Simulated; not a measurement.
The structure below was handed to an optimiser as a first guess. TiF2Cl2, start shape: square pyramidal with the centre at the apex.

```xyz
5

Ti     0.0787     0.0787     0.7813
F      1.9763     0.0787    -0.1036
F      0.0787     1.9763    -0.1036
Cl    -2.2124     0.0787    -0.2871
Cl     0.0787    -2.2124    -0.2871
```
Charge 0, spin multiplicity 1.

Problem. Describe the outcome of relaxing it with B3LYP (VWN5)/def2-TZVP, restricted as run.

Solution. After 8 energy evaluations the energy has fallen by 83.5 kcal/mol and the intended bonds are there, in a shape that is square planar, trans Cl/F, Cl/F. The end point (C2v): first-order saddle, 168i cm⁻¹. The lowest imaginary mode moves mainly F2, F3. The symmetry of the start probably held the run here.
Displaced along the imaginary mode, the structure relaxes by a further 55.9 kcal/mol and now the bonds are those of the previous point, in a shape that is tetrahedral (now against before: Cl–Ti 2.19 against 2.25 Å; sorted bond angles differing by up to 69°). The end point (C2v): minimum.

Final geometry:
Distances (Å): Ti1–F2 1.747, Ti1–F3 1.747, Ti1–Cl4 2.186, Ti1–Cl5 2.186; angles (°): F2–Ti1–F3 109.1, F2–Ti1–Cl4 109.4, F2–Ti1–Cl5 109.4, F3–Ti1–Cl4 109.4, F3–Ti1–Cl5 109.4, Cl4–Ti1–Cl5 110.1.

Bonds are judged by distance (1.2 times the sum of covalent radii, 1.32 for bridging hydrogen, 1.5 where pieces are held stiffly; atoms across a flat four-ring of two O, N, S or halogen bridges, and doubly bridged s-block atoms, are not joined).
